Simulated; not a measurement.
Gas-phase electronic energies from the program, PBE0-D4/def2-TZVP geometries. CBS: MP2 limit from def2 TZ/QZ plus the TZ coupled-cluster correction, frozen cores. This one scheme is used for every species. DFT in def2-TZVPP. Scalar relativity is left out up to krypton. One conformer a species, not always the lowest.

Consider the formal exchange of groups at the Si–N bond: `C[SiH](F)N[SiH3]` + `[ZnH2]` → `C[SiH](F)[ZnH]` + `N[SiH3]`.

`C[SiH](F)N[SiH3]`:

Z-matrix (Å, degrees):
```
C
Si 1 1.850
H 1 1.093 2 110.0
H 1 1.092 2 110.9 3 119.8
H 1 1.092 2 111.4 3 -119.5
F 2 1.606 1 107.0 3 58.1
N 2 1.713 1 112.2 3 -179.7
H 2 1.483 1 113.4 3 -58.0
Si 7 1.730 2 130.5 1 -38.4
H 7 1.011 2 114.0 1 150.7
H 9 1.484 7 107.6 2 3.7
H 9 1.487 7 111.7 2 -116.3
H 9 1.488 7 111.4 2 123.3
```

`[ZnH2]`:

```xyz
3

Zn    0.000    0.000    0.000
H    -0.798    1.137   -0.674
H     0.798   -1.137    0.674
```

`C[SiH](F)[ZnH]`:

```xyz
9

C     1.258    0.376   -0.459
Si   -0.418    0.462    0.363
F    -1.277    1.604   -0.401
Zn   -1.679   -1.579    0.320
H     1.899   -0.331    0.075
H     1.182    0.045   -1.497
H     1.745    1.354   -0.443
H    -0.215    0.976    1.753
H    -2.495   -2.907    0.289
```

`N[SiH3]`:

Cartesian coordinates in Å:
```
N 0.802 0.612 0.348
Si -0.482 -0.325 -0.312
H 1.686 0.174 0.547
H 0.598 1.327 1.027
H 0.058 -1.089 -1.466
H -1.116 -1.309 0.615
H -1.546 0.611 -0.759
```

| level | ΔE (kcal/mol) | difference from CCSD(T)/CBS |
| --- | --- | --- |
| PBE0-D4 | 16.5 | -2.2 |
| ωB97X-V | 18.6 | -0.1 |
| PBE | 13.4 | -5.3 |
| SCS-MP2/def2-TZVPP | 20.6 | 1.9 |
| CCSD/def2-TZVPP | 19.9 | 1.2 |
| MP2/def2-QZVPP | 20.3 | 1.6 |
| SCS-MP2/def2-QZVPP | 20.1 | 1.4 |
| HF/CBS(def2) | 20.6 | 1.9 |
| MP2/CBS(def2) | 19.8 | 1.1 |
| CCSD/CBS(def2) | 18.7 | 0.0 |
| CCSD(T)/CBS | 18.7 | 0 |

Largest T1 diagnostic among the species: 0.016.

The D4 term adds +2.4 kcal/mol with B3LYP and +1.3 kcal/mol with PBE0; it sums over pairs of atoms, weighted by their polarisabilities, and B3LYP, whose exchange is more repulsive, gets the larger term. From PBE to PBE0 (25 % exact exchange), in def2-TZVPP and without D4, ΔE moves by +1.8 kcal/mol.

B3LYP here is the variant with VWN-RPA as its local correlation; programs differ in this.

CCSD(T)/CBS has its own doubt, a few kJ/mol, so smaller differences from it don't rank the levels.

Wall-clock times of runs on species here (3 to 13 atoms): PBE0-D4/def2-TZVPP single point (4 runs), 0.6 to 3.1 s each on 2 to 4 threads; wB97X-V/def2-TZVPP single point (4 runs), 1.8 to 8 s each on 2 to 4 threads; PBE0-D4/def2-TZVP relaxation (4 runs), 3.4 to 57 s each on 2 to 4 threads; MP2/def2-QZVPP single point, 23 s on 4 threads; CCSD(T)/def2-QZVPP single point, 49 s on 4 threads; CCSD(T)/def2-TZVPP single point (2 runs), 3.6 s to 3.6 min each on 4 threads. The processor was Arm Neoverse V2 (where recorded). Some hosts were shared, so the times are rough. The program was a development build.
